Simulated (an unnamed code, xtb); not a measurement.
**Isomers of C5H6GeO2 in order of energy**

7 gas-phase structures of C5H6GeO2, from a drawn sample of its isomers (lower ones may exist). Each was relaxed with GFN2-xTB; where two conformers were screened, the lower at r2SCAN-D4/def2-SVP is listed:

A. `O=C(O)C1=[CH][GeH2][CH]=C1`, a singlet
B. `O=[CH][GeH2][c]1ccco1`, a singlet
C. `C#CC(=O)C(=C)[O][GeH3]`, a singlet
D. `O=C1C=CC(=O)[CH]1[GeH3]`, a singlet
E. `C=C1[O][GeH2][C](=O)C1=C`, a singlet
F. `O=CC1=[CH][GeH2][CH]=CO1`, a singlet
G. `[CH3][GeH]1[C](=O)C=C[C]1=O`, a singlet

Q: Make a reasoned guess at their ranking by r2SCAN-D4/def2-SVP single-point energy.

A: Calculated order at r2SCAN-D4/def2-SVP: A (0.000), D (0.115), G (0.497), E (0.681), F (0.952), B (1.018), C (2.095) eV.

Energies above the lowest of each column, in eV; the last columns are at PBE-D3(BJ)/def2-SVP geometries and were run for some of them only (a dash: not run or not comparable):

| structure | GFN2-xTB | HF/STO-3G | r2SCAN-D4/def2-SVP | PBE-D3(BJ)/def2-SVP | CCSD(T)/def2-SVP + ΔMP2/def2-TZVPP |
| --- | --- | --- | --- | --- | --- |
| A | 0.445 | 0.370 | 0.000 | 0.000 | 0.000 |
| D | 0.000 | 0.000 | 0.115 | 0.047 | 0.203 |
| G | 1.119 | 0.016 | 0.497 | 0.416 | 0.481 |
| E | 0.230 | 0.679 | 0.681 | 0.590 | – |
| F | 0.994 | 0.477 | 0.952 | – | – |
| B | 0.514 | 0.076 | 1.018 | – | – |
| C | 0.979 | 2.757 | 2.095 | – | – |

CCSD(T)/def2-SVP + ΔMP2/def2-TZVPP puts A lowest of those it was run on; GFN2-xTB picks D, HF/STO-3G picks D. Flexible structures stand in one conformer each, not always the lowest. Frequencies (GFN2-xTB) were run for A, D, G alone. The ΔMP2 step shifts differences by up to 0.224 eV, which makes them less sure. ΔMP2 is the change of the MP2 energy from the smaller to the larger basis.

Over these structures GFN2-xTB departs from r2SCAN-D4/def2-SVP by 0.460 eV on average once a common shift is removed. The r2SCAN-D4/def2-SVP energy: about 3.6 s on a shared host (unnamed code, xtb 6.7.1).

Hardware used for the timed runs behind this: 2 threads of Intel Xeon at 2.7 GHz. The machines were shared, and the unnamed code was a development build.
